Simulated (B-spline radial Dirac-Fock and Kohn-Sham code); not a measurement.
**Diagram lines of Fr⁴¹⁺**

System: Fr⁴¹⁺, configuration [Kr] 4d10.

The computed values come from a radial atomic solver: ΔSCF Dirac-Fock with Breit, self-energy and vacuum polarisation, finite nucleus, configuration average. A line energy is the difference of two single-hole energies; the list is a selection of electric-dipole transitions between resolved j subshells. The model has no electron correlation.

```csv
line,energy (eV),wavelength (Å)
K-N3,100525.6,0.12334
K-N2,100323.1,0.12358
K-M3,97487.1,0.12718
K-M2,96817.7,0.12806
K-L3,86093.7,0.14401
K-L2,83220.1,0.14898
L1-N3,18046.9,0.68701
L1-N2,17844.4,0.69481
L2-N4,17544.1,0.70670
L2-N1,16954.6,0.73127
L1-M3,15008.4,0.82610
L2-M4,14788.9,0.83836
```
